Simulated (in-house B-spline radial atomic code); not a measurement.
Atomic self-consistent-field run: Np8+ (with a hole in an inner shell). Computed with a B-spline radial code for spherical atoms: Dirac-Hartree-Fock, average of configuration, Fermi nucleus of rms radius 5.74355 fm.

Command:
```bash
python run_scf.py task.json out
```
Settings (nuclear radius in fm, mass in u):
```
Z                93
configuration    1s2 2s2 2p6 3s2 3p6 3d10 4s1 4p6 4d10 4f14 5s2 5p6 5d10 5f1 6s2 6p5
hamiltonian      dirac
method           hf
spin_polarised   False
nucleus          fermi
rms_radius       5.74355
atomic_mass      237.04817
speed_of_light   137.035999084
```

Output (hartree, bohr):
```
 radial grid: 67 intervals, B-splines of order 8, outer radius 22.069 bohr

 iter        energy (Eh)    residual
    1      -28755.592352    1.80e+00
    2      -28774.136673    4.99e-01
    3      -28777.174092    1.46e-01
    4      -28777.414965    4.68e-02
    5      -28777.444353    1.46e-02
    6      -28777.446996    5.72e-03
    7      -28777.447219    3.41e-04
    8      -28777.447221    3.15e-05
    9      -28777.447221    1.13e-06
   10      -28777.447221    1.03e-07

 total energy                    -28777.44722
 kinetic                           35361.4906
 electron-nucleus                 -73973.0417
 electron-electron                  9834.1039

 first-order corrections (not in the total)
   Gaunt                            43.6206
   retardation                      -4.5945
   frequency dependence             -1.0627
   self-energy                      35.3788
   Uehling                          -8.9709
   Wichmann-Kroll                    0.4836
   recoil                            0.0377

 orbital      occ     eigenvalue          <r>       <r^2>       <1/r>       r_max    small
 1s1/2      2.000     -4399.0654    0.0134397  0.00025409     124.822    0.007974  1.31e-01
 2s1/2      2.000      -836.6208    0.0555932  0.00373416     31.6419     0.04775  3.08e-02
 2p1/2      2.000      -806.3488    0.0450022  0.00257217     31.5684     0.03403  3.10e-02
 2p3/2      4.000      -657.7111    0.0553275  0.00373251      23.066     0.04305  2.61e-02
 3s1/2      2.000      -219.1714      0.14475   0.0241469     11.5048      0.1348  1.06e-02
 3p1/2      2.000      -205.4832     0.135916   0.0216716     11.4137      0.1248  1.06e-02
 3p3/2      4.000      -170.7693     0.154361   0.0277245     9.17501      0.1425  9.16e-03
 3d3/2      4.000      -149.1504     0.133235   0.0208377     9.05721      0.1097  9.02e-03
 3d5/2      6.000      -142.1993     0.138679   0.0224482       8.609      0.1144  8.66e-03
 4s1/2      1.000       -61.8739     0.314467    0.111831     4.92884      0.2998  3.86e-03
 4p1/2      2.000       -55.2828     0.311619    0.110583     4.83221      0.2954  3.78e-03
 4p3/2      4.000       -46.0051     0.346751    0.136579     4.08259      0.3291  3.26e-03
 4d3/2      4.000       -36.1536     0.342484    0.135094     3.90597      0.3167  3.05e-03
 4d5/2      6.000       -34.4309     0.353025    0.143296     3.74947      0.3265  2.92e-03
 4f5/2      6.000       -21.3106     0.340126    0.134855     3.48269       0.277  2.57e-03
 4f7/2      8.000       -20.8591     0.345222    0.138766     3.42445      0.2813  2.51e-03
 5s1/2      2.000       -17.7564     0.647536     0.46854     2.21845       0.619  1.28e-03
 5p1/2      2.000       -15.1947     0.671926    0.506129     2.09807      0.6344  1.17e-03
 5p3/2      4.000       -12.8881     0.742846    0.618164     1.82957      0.7008  1.00e-03
 5d3/2      4.000        -8.9089     0.815218    0.751051     1.62955       0.749  8.23e-04
 5d5/2      6.000        -8.5442     0.839421     0.79575     1.57146      0.7709  7.81e-04
 5f5/2      0.429        -4.4314      1.06367     1.30344     1.20473      0.9139  4.87e-04
 5f7/2      0.571        -4.3808      1.07782     1.33766     1.18663      0.9264  4.75e-04
 6s1/2      2.000        -5.9326      1.32983     1.96097     1.01215       1.263  3.74e-04
 6p1/2      1.667        -5.0085      1.41959     2.23923    0.941263       1.342  3.33e-04
 6p3/2      3.333        -4.4637      1.55862     2.69487    0.838673       1.479  2.83e-04
```

Cost of the run: 1.2 s on 1 thread of AMD EPYC 9R45 96-Core Processor (shared host).

For the Dirac Hamiltonian the kinetic term is c α·p + (β - 1)c².
